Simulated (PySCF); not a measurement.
The vertical singlet excitations below were computed for one of the candidates. The calculation used TDDFT CAM-B3LYP/def2-SVPD, vertical, gas phase, core orbitals frozen in the response in PySCF 2.14.0, density-fitted response routines. Geometries: GFN2-xTB, one conformer each.

```json
{"state": "S1", "λ (nm)": "293.2", "f": "0.0011"}
{"state": "S2", "λ (nm)": "201.6", "f": "0.065"}
{"state": "S3", "λ (nm)": "196.5", "f": "0.098"}
{"state": "S4", "λ (nm)": "192.1", "f": "0.023"}
{"state": "S5", "λ (nm)": "187.7", "f": "0.114"}
{"state": "S6", "λ (nm)": "181.6", "f": "0.025"}
{"state": "S7", "λ (nm)": "180.3", "f": "0.019"}
{"state": "S8", "λ (nm)": "175.0", "f": "0.0083"}
```

Triplets computed (Tamm–Dancoff): 3.69, 4.50, 4.95 eV.

Question: Which candidate is it?
A. `O=CN[Si@@H]1C=CC[SiH2]1`
B. `C(C/C=N/[SiH2]P)=C`
C. `C(/C(C=O)=C\[SiH2][SiH3])=N/[H]`

Answer: B. Its S1 lies at 4.23 eV; the nearest of the others has S1 at 3.36 eV. S1 is HOMO→LUMO (85%), HOMO-1→LUMO (9%). Löwdin shares by element: HOMO nitrogen 50%, carbon 12% or more, silicon 10%, phosphorus 8% (atoms not listed hold the other 20%); LUMO carbon 33% or more, nitrogen 28%, silicon 8%, phosphorus 7% (atoms not listed hold the other 25%). At the same level the other candidates give, for their lowest levels:
- `[H]/N=C\C(C=O)=C/[SiH2][SiH3]`: 369 nm (f 0.000); 291 nm (f 0.003); 239 nm (f 0.402); 229 nm (f 0.001); 211 nm (f 0.035); T1 2.95 eV; HOMO -8.66, LUMO -1.67 eV
- `O=CN[Si@@H]1C=CC[SiH2]1`: 217 nm (f 0.004); 206 nm (f 0.010); 190 nm (f 0.115); 184 nm (f 0.018); 180 nm (f 0.023); T1 4.35 eV; HOMO -8.73, LUMO 0.61 eV

The values belong to the conformer `[CH2:1]=[CH:2][CH2:3]/[CH:4]=[N:5]/[SiH2:6][PH2:7]`: C1–C2–C3–C4 -22°, C2–C3–C4–N5 120°, C4–N5–Si6–P7 103°, H–P7–Si6–N5 156°, H–P7–Si6–N5 63°.

Run times: 3 timed runs behind this (TDDFT CAM-B3LYP/def2-SVPD; inputs of 17 atoms) needed 51 s to 2.3 min of wall time each, on one thread of Arm Neoverse N1 or Arm Neoverse V1. The hosts were shared with other jobs.
